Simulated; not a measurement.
Values are calculated unless marked as measured or tabulated.
Correlation energies from several functionals, in hartree. Species: Mc [Rn] 5f14 6d10 7s2 7p3; Ba [Xe] 6s2; Rf2+ [Rn] 5f14 7s2. Code: a radial shooting solver on a logarithmic mesh with Libxc functionals. Model: non-relativistic Kohn-Sham, exchange-only B88, spin-polarised, spherical densities, point nucleus. Every spin shell is full or empty, so the densities are truly spherical. Functionals are evaluated on that one density, not self-consistently.

[
 {"functional": "PW92", "Mc": "-12.515", "Ba": "-5.3541", "Rf2+": "-11.118"},
 {"functional": "VWN5", "Mc": "-12.562", "Ba": "-5.3766", "Rf2+": "-11.161"},
 {"functional": "PZ", "Mc": "-12.532", "Ba": "-5.3552", "Rf2+": "-11.133"},
 {"functional": "Wigner", "Mc": "-6.1762", "Ba": "-2.9684", "Rf2+": "-5.5501"},
 {"functional": "Chachiyo", "Mc": "-12.392", "Ba": "-5.2859", "Rf2+": "-11.008"},
 {"functional": "PBE", "Mc": "-7.6150", "Ba": "-3.0064", "Rf2+": "-6.6910"},
 {"functional": "PBEsol", "Mc": "-8.4574", "Ba": "-3.4002", "Rf2+": "-7.4468"},
 {"functional": "LYP", "Mc": "-6.3885", "Ba": "-2.8310", "Rf2+": "-5.7069"},
 {"functional": "P86", "Mc": "-8.5129", "Ba": "-3.4203", "Rf2+": "-7.4918"},
 {"functional": "PW91", "Mc": "-8.1333", "Ba": "-3.2466", "Rf2+": "-7.1579"},
 {"functional": "AM05", "Mc": "-11.882", "Ba": "-4.9931", "Rf2+": "-10.535"},
 {"functional": "OP (B88)", "Mc": "-6.3036", "Ba": "-2.7442", "Rf2+": "-5.6223"},
 {"functional": "TPSS", "Mc": "-7.6069", "Ba": "-3.0091", "Rf2+": "-6.6885"},
 {"functional": "B95", "Mc": "-9.5371", "Ba": "-3.6857", "Rf2+": "-8.3964"}
]

Timing: 3 timed runs behind this took 0.27 to 0.4 s of wall time each, on one thread (processor not recorded).
